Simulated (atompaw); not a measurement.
Hf (Z = 72) PAW (atompaw): all-electron and pseudo phase curves

- Element: hafnium
- Generator: atompaw 4.2.0.5
- Type: PAW
- Functional: LDA (PW92)
- Relativity: scalar-relativistic
- Frozen core: [Kr] 4d10
- Valence charge: 26
- Reference configuration: 4f14 5s2 5p6 5d2 6s2 6p0
- Partial waves: 5s (bound); 6s (bound); 5p (bound); 6p (bound, empty); 5d (bound); 5d channel at 1.35 Ry; 4f (bound); 4f channel at -0.4 Ry
- Local potential: troulliermartins scheme with l = 4 at 1 Ry, radius 1.75 bohr
- Core correction: smooth core density matched at 1.75 bohr
- Augmentation charge: sinc compensation charge, radius 2.05 bohr; PAW radius 2.45 bohr; waves and projectors: bloechl

The phase is arctan(r·u′/u) with u = r·R(r), unwrapped; energies in Ry, scanned from -7 to 5 Ry. A pole is an energy at which the radial function vanishes at the test radius. The pseudo phase is shifted by a multiple of π to meet the all-electron one at the reference energy, and phase errors are pseudo minus all-electron; the curves can meet again beyond the range given. Levels narrower than the energy grid can be missing from the lists of poles.

```tsv
channel	radius (bohr)	reference energy (Ry)	poles, all-electron	poles, pseudo	unbroken range about the reference energy with phases within 0.05 rad	phase error 1 Ry above the reference energy (rad)
s	2.46	-0.39	-4.87, 3.50	-4.87, 2.09	below 1.1	-0.037
p	2.46	-0.11	-2.40	-2.40, 4.57	below 4.6	-0.006
d	2.46	-0.21	0.86	0.86	below 4.0	-0.000
f	2.46	-1.25	-1.23, 4.61	-1.23	below 1.6	+0.000
```

Phases in the f channel:

| E (Ry) | all-electron | pseudo |
| --- | --- | --- |
| -7.00 | 1.426 | 1.427 |
| -6.76 | 1.424 | 1.424 |
| -6.52 | 1.422 | 1.422 |
| -6.28 | 1.419 | 1.420 |
| -6.04 | 1.417 | 1.417 |
| -5.80 | 1.414 | 1.414 |
| -5.56 | 1.411 | 1.411 |
| -5.32 | 1.408 | 1.408 |
| -5.08 | 1.405 | 1.405 |
| -4.84 | 1.401 | 1.402 |
| -4.60 | 1.398 | 1.398 |
| -4.36 | 1.394 | 1.394 |
| -4.12 | 1.390 | 1.390 |
| -3.88 | 1.385 | 1.385 |
| -3.64 | 1.380 | 1.381 |
| -3.40 | 1.375 | 1.375 |
| -3.16 | 1.369 | 1.369 |
| -2.92 | 1.363 | 1.363 |
| -2.68 | 1.356 | 1.356 |
| -2.44 | 1.348 | 1.348 |
| -2.20 | 1.338 | 1.338 |
| -1.96 | 1.327 | 1.327 |
| -1.72 | 1.310 | 1.311 |
| -1.48 | 1.278 | 1.278 |
| -1.24 | -1.505 | -1.505 |
| -1.00 | -1.812 | -1.812 |
| -0.76 | -1.844 | -1.844 |
| -0.52 | -1.867 | -1.867 |
| -0.28 | -1.892 | -1.892 |
| -0.04 | -1.919 | -1.919 |
| 0.20 | -1.952 | -1.952 |
| 0.44 | -1.993 | -1.992 |
| 0.68 | -2.046 | -2.045 |
| 0.92 | -2.119 | -2.114 |
| 1.16 | -2.221 | -2.212 |
| 1.40 | -2.377 | -2.355 |
| 1.64 | -2.623 | -2.576 |
| 1.88 | -3.007 | -2.912 |
| 2.12 | -3.484 | -3.348 |
| 2.36 | -3.888 | -3.755 |
| 2.60 | -4.152 | -4.043 |
| 2.84 | -4.318 | -4.229 |
| 3.08 | -4.428 | -4.352 |
| 3.32 | -4.505 | -4.437 |
| 3.56 | -4.563 | -4.499 |
| 3.80 | -4.608 | -4.547 |
| 4.04 | -4.644 | -4.584 |
| 4.28 | -4.675 | -4.615 |
| 4.52 | -4.702 | -4.641 |
| 4.76 | -4.727 | -4.662 |
| 5.00 | -4.750 | -4.682 |

Timing: the atompaw run behind this took 57 s of wall time on one thread (processor not recorded).
